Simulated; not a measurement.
Species: CHBrClF, charge 0, singlet. CHBrClF (SMILES F[C@@H](Cl)Br).
B3LYP-D3(BJ)/def2-TZVP minimum from the program:
```xyz
5

F     -0.6997     1.5960    -0.5714
C     -0.5565     0.5703     0.2909
Cl    -1.8691    -0.5920     0.0591
Br     1.2000    -0.2474     0.0309
H     -0.5906     0.9379     1.3103
```

Quantity: atomisation energy (electronic, to ground-state atoms), in kcal/mol. Open shells are spin-unrestricted; no spin-orbit coupling. Cores are frozen in correlated methods (noble-gas shells, and filled d and f shells in the p block). No relativity. CBS(X,Y): correlation extrapolated as X^-3, Hartree-Fock from the larger set. A bracket is a step between two methods taken in the basis named. Where a partner has so few electrons that a lower coupled-cluster level is exact, that level stands in. Spin-orbit terms, left out, reach several kcal/mol for Br and I, and more for heavier atoms.

CCSD(T)/CBS(def2-TZVPP,def2-QZVPP) + [CCSDT(Q) - CCSD(T)]/def2-SVP gives 365.5 kcal/mol.

Question: How far off this value is PBE/def2-TZVPD, in which direction, and which of these levels come nearer: B3LYP/def2-TZVPD, PBE0/def2-TZVPD, wB97M-V/def2-TZVPD, CCSD(T)/CBS(def2-TZVPP,def2-QZVPP)?

Answer: PBE gives 383.7 kcal/mol, 18.2 kcal/mol above it. Differences of the others: B3LYP/def2-TZVPD -8.3; PBE0/def2-TZVPD 2.9; wB97M-V/def2-TZVPD 0.6; CCSD(T)/CBS(def2-TZVPP,def2-QZVPP) -0.5 kcal/mol. Nearer than PBE: B3LYP/def2-TZVPD, PBE0/def2-TZVPD, wB97M-V/def2-TZVPD, CCSD(T)/CBS(def2-TZVPP,def2-QZVPP).
